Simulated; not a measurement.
Nudged elastic band run: BrFGeH$_{4}$

The input (input.yaml):

```yaml
crystal:
  periodic: [false, false, false]
  atoms:
    - { symbol: Ge, position_ang: [0.545079, -0.217005, -0.106189] }
    - { symbol: H, position_ang: [1.131302, -0.726483, 1.213598] }
    - { symbol: H, position_ang: [1.529382, 0.634696, -0.912839] }
    - { symbol: F, position_ang: [-0.756539, 0.88103, 0.346233] }
    - { symbol: H, position_ang: [-0.116987, -1.320333, -0.936503] }
    - { symbol: Br, position_ang: [-3.526569, 0.230675, 2.167658] }
    - { symbol: H, position_ang: [-2.388268, 0.63482, 1.379842] }
basis:
  gaussian: { orbitals: def2-mTZVP }
hamiltonian:
  xc: pbe0
neb:
  order_check: false
  images: 1
  f_tol: 0.05
  max_iterations: 60
  climbing: true
  final_atoms:
    - { symbol: Ge, position_ang: [-0.66805241, 0.38997604, -0.45099056] }
    - { symbol: H, position_ang: [0.62481054, -1.2234518, 2.57439765] }
    - { symbol: H, position_ang: [0.54166048, 1.12359203, 0.12892175] }
    - { symbol: F, position_ang: [-0.98347049, 1.08589967, -2.00975982] }
    - { symbol: H, position_ang: [-0.53371501, -1.11934007, -0.6554282] }
    - { symbol: Br, position_ang: [-2.50717911, 0.81716038, 0.84893888] }
    - { symbol: H, position_ang: [-0.05665399, -0.95643625, 2.71572029] }
  initial_path:
    images:
      - { positions_ang: [[0.545079, -0.217005, -0.106189], [1.131302, -0.726483, 1.213598], [1.529382, 0.634696, -0.912839], [-0.756539, 0.88103, 0.346233], [-0.116987, -1.320333, -0.936503], [-3.526569, 0.230675, 2.167658], [-2.388268, 0.63482, 1.379842]] }
      - { positions_ang: [[-0.04560843, 0.08716316, -0.04235066], [0.13640825, -0.25590797, 1.81753432], [1.35978686, 0.19632372, -0.68708707], [-0.87787467, 1.52781726, -0.26662626], [-0.82995931, -1.0715321, -0.70665515], [-2.51435295, -0.08647082, 1.036987], [-0.81099974, -0.27999324, 1.99999781]] }
      - { positions_ang: [[-0.66805241, 0.38997604, -0.45099056], [0.62481054, -1.2234518, 2.57439765], [0.54166048, 1.12359203, 0.12892175], [-0.98347049, 1.08589967, -2.00975982], [-0.53371501, -1.11934007, -0.6554282], [-2.50717911, 0.81716038, 0.84893888], [-0.05665399, -0.95643625, 2.71572029]] }
```

Command:

```bash
$ dft run input.yaml --threads 2 --pin off --max-ram 3072MiB --backend cpu --events-out ev --progress --plain --runs-dir out
```

Output, in part (warnings, iteration lines, the closing report on the highest movable image, with atoms numbered from 0):

```
NEB end point (image 0): max|allowed force component| = 8.436e-3 eV/Å (the criterion of neb.relax_end_points is 1.000e-2)
NEB end point (image 2): max|allowed force component| = 1.344e-2 eV/Å (the criterion of neb.relax_end_points is 1.000e-2)
NEB iter   1: max|band force component| = 2.258e0 eV/Å  barrier→ = 2.8780 eV  barrier← = 3.4489 eV  Δτ_max = 0.1446 Å  (77 SCF iters)
NEB iter   2: max|band force component| = 1.186e0 eV/Å  barrier→ = 2.1768 eV  barrier← = 2.7478 eV  Δτ_max = 0.2000 Å  (31 SCF iters)
NEB iter   3: max|band force component| = 6.351e-1 eV/Å  barrier→ = 1.8419 eV  barrier← = 2.4128 eV  Δτ_max = 0.1155 Å  (31 SCF iters)
NEB iter   4: max|band force component| = 7.571e-1 eV/Å  barrier→ = 1.7445 eV  barrier← = 2.3155 eV  Δτ_max = 0.0569 Å  (30 SCF iters)
NEB iter   5: max|band force component| = 5.653e-1 eV/Å  barrier→ = 1.6391 eV  barrier← = 2.2100 eV  Δτ_max = 0.0577 Å  (30 SCF iters)
NEB iter   6: max|band force component| = 1.170e0 eV/Å  barrier→ = 1.5219 eV  barrier← = 2.0929 eV  CI = image 1  Δτ_max = 0.0582 Å  (29 SCF iters)
NEB iter   7: max|band force component| = 1.016e0 eV/Å  barrier→ = 1.6963 eV  barrier← = 2.2673 eV  CI = image 1  Δτ_max = 0.1167 Å  (30 SCF iters)
NEB iter   8: max|band force component| = 2.651e-1 eV/Å  barrier→ = 1.8596 eV  barrier← = 2.4306 eV  CI = image 1  Δτ_max = 0.0347 Å  (30 SCF iters)
NEB iter   9: max|band force component| = 2.405e-1 eV/Å  barrier→ = 1.8383 eV  barrier← = 2.4093 eV  CI = image 1  Δτ_max = 0.0174 Å  (30 SCF iters)
NEB iter  10: max|band force component| = 1.884e-1 eV/Å  barrier→ = 1.8326 eV  barrier← = 2.4035 eV  CI = image 1  Δτ_max = 0.0126 Å  (24 SCF iters)
NEB iter  11: max|band force component| = 1.413e-1 eV/Å  barrier→ = 1.8284 eV  barrier← = 2.3994 eV  CI = image 1  Δτ_max = 0.0174 Å  (25 SCF iters)
NEB iter  12: max|band force component| = 1.351e-1 eV/Å  barrier→ = 1.8238 eV  barrier← = 2.3948 eV  CI = image 1  Δτ_max = 0.0174 Å  (26 SCF iters)
NEB iter  13: max|band force component| = 1.273e-1 eV/Å  barrier→ = 1.8202 eV  barrier← = 2.3912 eV  CI = image 1  Δτ_max = 0.0174 Å  (26 SCF iters)
NEB iter  14: max|band force component| = 9.158e-2 eV/Å  barrier→ = 1.8167 eV  barrier← = 2.3877 eV  CI = image 1  Δτ_max = 0.0174 Å  (24 SCF iters)
NEB iter  15: max|band force component| = 7.871e-2 eV/Å  barrier→ = 1.8137 eV  barrier← = 2.3847 eV  CI = image 1  Δτ_max = 0.0175 Å  (31 SCF iters)
NEB iter  16: max|band force component| = 4.739e-2 eV/Å  barrier→ = 1.8116 eV  barrier← = 2.3825 eV  CI = image 1  Δτ_max = 0.0349 Å  (25 SCF iters)
NEB iter  17: max|band force component| = 5.169e-2 eV/Å  barrier→ = 1.8083 eV  barrier← = 2.3793 eV  CI = image 1  Δτ_max = 0.0174 Å  (28 SCF iters)
NEB iter  18: max|band force component| = 5.192e-2 eV/Å  barrier→ = 1.8067 eV  barrier← = 2.3776 eV  CI = image 1  Δτ_max = 0.0174 Å  (25 SCF iters)
NEB iter  19: max|band force component| = 4.973e-2 eV/Å  barrier→ = 1.8058 eV  barrier← = 2.3768 eV  CI = image 1  Δτ_max = 0.0154 Å  (29 SCF iters)
NEB iter  20: max|band force component| = 2.733e-2 eV/Å  barrier→ = 1.8052 eV  barrier← = 2.3762 eV  CI = image 1  Δτ_max = 0.0086 Å  (30 SCF iters)
NEB iter  21: max|band force component| = 2.696e-2 eV/Å  barrier→ = 1.8049 eV  barrier← = 2.3758 eV  CI = image 1  Δτ_max = 0.0000 Å  (50 SCF iters)
Total energy: -129328.50567738 eV, -4752.7349216342 hartree
Atom 0 at    -0.194305     0.090979    -0.068892 Å, force     0.022989    -0.017327     0.027523 eV/Å
Atom 1 at     0.112874    -0.596606     1.539003 Å, force    -0.002514    -0.009687    -0.016592 eV/Å
Atom 2 at     1.295937     0.468567    -0.118126 Å, force    -0.001508     0.009128     0.000754 eV/Å
Atom 3 at    -0.859286     1.547232    -0.742686 Å, force    -0.008709     0.004300    -0.017760 eV/Å
Atom 4 at    -0.680483    -1.163582    -0.780482 Å, force    -0.004044     0.005356    -0.007479 eV/Å
Atom 5 at    -2.450119     0.181379     1.554307 Å, force     0.004548     0.000458     0.006567 eV/Å
Atom 6 at    -0.807219    -0.410569     1.768677 Å, force    -0.010763     0.007773     0.006988 eV/Å
Dipole moment:     0.664461    -0.439877    -0.101913 e Å
```

It converged. The band force fell under the threshold earlier too, but the program's further tests of the path sent the band on. Neighbouring images differ by up to 2.4 eV, so the band resolves the path poorly. Another band between the same ends (7 images) ends at a top of the same energy, where a vibrational analysis finds 1 clearly imaginary mode. So few images can step over the top or miss a turn of the path. The orbitals stay closed-shell, which can raise the energy where a bond breaks towards radicals; this wasn't checked here.

Final band (atoms are numbered from 1 in the order of the input):

```json
{"image": "0", "path coordinate (Å)": "0.00", "energy (kJ/mol)": "0.0", "Ge1–H2 (Å)": "1.53", "Br6–H7 (Å)": "1.44", "Ge1–Br6 (Å)": "4.68"}
{"image": "1", "path coordinate (Å)": "3.12", "energy (kJ/mol)": "174.1", "Ge1–H2 (Å)": "1.78", "Br6–H7 (Å)": "1.76", "Ge1–Br6 (Å)": "2.78"}
{"image": "2", "path coordinate (Å)": "5.81", "energy (kJ/mol)": "-55.1", "Ge1–H2 (Å)": "3.66", "Br6–H7 (Å)": "3.55", "Ge1–Br6 (Å)": "2.29"}
```

Time of the run: 54 s on 2 threads of Intel(R) Xeon(R) Platinum 8375C CPU @ 2.90GHz (Ice Lake) (shared host), peak memory 0.26 GiB.
